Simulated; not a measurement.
Results of a calculation; reference values are marked as such.
Task: Th III, 88 electrons, occupied as [Hg] 5f1 6p5.5 6d1 7p0.5 (fractional occupations, a model configuration). Level of theory: scalar-relativistic Kohn-Sham, PW91, spin-polarised, spherical densities, finite nucleus; open shells are filled with parallel spins first (spin-orbit coupling, left out, can overturn this in heavy ions); Fermi nuclear charge, rms radius 5.7848 fm (a radial shooting solver on a logarithmic mesh with Libxc functionals). Some entries of the table are withheld. Estimate them.

| orbital | occ. | eigenvalue (eV) | <r^2> (bohr^2) | r(max) (bohr) |
|---|---|---|---|---|
| 1s up | 1 | -109929.7 | 0.0002786 | 0.008453 |
| 1s down | 1 | -109929.7 | 0.0002786 | 0.008453 |
| 2s up | 1 | -20396.83 | 0.004174 | 0.04996 |
| 2s down | 1 | -20396.80 | 0.004174 | 0.04996 |
| 2p up | 3 | -17084.30 | 0.003689 | 0.04243 |
| 2p down | 3 | -17084.27 | 0.003689 | 0.04243 |
| 3s up | 1 | -5120.666 | 0.02673 | 0.1412 |
| 3s down | 1 | -5120.578 | 0.02673 | 0.1412 |
| 3p up | 3 | -4195.195 | 0.02842 | 0.1434 |
| 3p down | 3 | -4195.103 | 0.02842 | 0.1434 |
| 3d up | 5 | -3361.796 | 0.02364 | 0.1171 |
| 3d down | 5 | -3361.715 | 0.02363 | 0.1171 |
| 4s up | 1 | -1295.655 | 0.1242 | 0.3150 |
| 4s down | 1 | -1295.572 | 0.1242 | 0.3150 |
| 4p up | 3 | -992.8728 | 0.1442 | 0.3355 |
| 4p down | 3 | -992.7976 | 0.1442 | 0.3355 |
| 4d up | 5 | -677.8796 | 0.1581 | 0.3390 |
| 4d down | 5 | -677.7969 | 0.1581 | 0.3390 |
| 4f up | 7 | -340.6120 | 0.1610 | 0.2962 |
| 4f down | 7 | -340.5017 | 0.1610 | 0.2962 |
| 5s up | 1 | -294.1738 | 0.5443 | 0.6600 |
| 5s down | 1 | -293.8249 | 0.5438 | 0.6598 |
| 5p up | 3 | -201.9811 | 0.6928 | 0.7329 |
| 5p down | 3 | -201.5419 | 0.6917 | 0.7326 |
| 5d up | 5 | -102.5900 | 0.9879 | 0.8353 |
| 5d down | 5 | -102.0006 | 0.9839 | 0.8346 |
| 6s up | 1 | -58.8839 | 2.664 | 1.420 |
| 6s down | 1 | -57.7052 | 2.647 | 1.416 |
| 6p up | 3 | -36.7403 | 3.956 | (1) |
| 6p down | 2.5 | -35.3893 | 3.943 | (2) |
| 5f up | 1 | -16.5512 | 3.160 | 1.169 |
| 6d up | 1 | -15.8291 | 8.627 | 2.347 |
| 5f down | 0 | -15.4656 | 3.101 | 1.159 |
| 6d down | 0 | -14.5083 | 8.775 | 2.352 |
| 7p up | 0.5 | -11.0172 | 22.31 | 4.113 |

Result: 
(1) 6p up r(max) (bohr): 1.690
(2) 6p down r(max) (bohr): 1.684

Timing: the run behind this needed 0.45 s (wall time) on one thread of Arm Neoverse N1. The host was shared, so the time is rough.
